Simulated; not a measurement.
Reactions of `C[S][Cd][NH2]`.

Isolated molecules relaxed with PBE0-D4/def2-TZVP; ΔE leaves out vibrations. CBS: MP2 limit from def2 TZ/QZ plus the TZ coupled-cluster correction, frozen cores. This one scheme is used for every species. Functionals use def2-TZVPP. B3LYP here is the variant with VWN-RPA as its local correlation; programs differ in this. Elements past krypton have def2 core potentials. For Br, Cd outer-core shells are correlated without core-valence functions, which leaves a few kJ/mol of doubt a bond. Scalar relativity is left out up to krypton. Each species was taken in one conformer, which may not be the lowest.

```csv
reaction,CCSD(T)/CBS(def2) (kcal/mol)
`C[S][Cd][NH2]` + silanol → `[NH2][Cd][O][SiH3]` + CH₃SH,11.5
`C[S][Cd][NH2]` + HCl → `[NH2][Cd][Cl]` + CH₃SH,-10.6
`C[S][Cd][NH2]` + HBr → `[NH2][Cd][Br]` + CH₃SH,-16.4
`C[S][Cd][NH2]` + `F[Si](F)(S)Cl` → `CS[Si](F)(F)Cl` + `[NH2][Cd][SH]`,?
```

Fill in the missing values. (Best estimate.)

The program gave: `C[S][Cd][NH2]` + `F[Si](F)(S)Cl` → `CS[Si](F)(F)Cl` + `[NH2][Cd][SH]`: -4.5 kcal/mol.

Largest T1 diagnostic: 0.015, for `[NH2][Cd][O][SiH3]`.

Wall-clock times of runs on species here (2 to 9 atoms): PBE0-D4/def2-TZVPP single point (11 runs), 0.2 to 4.1 s each; PBE0-D4/def2-TZVP vibrational analysis (11 runs), 1.5 s to 2.7 min each. They ran on 2 to 4 threads of various AMD EPYC, Arm Neoverse and Intel Xeon processors (where recorded). Some hosts were shared, so the times are rough. The program was a development build.
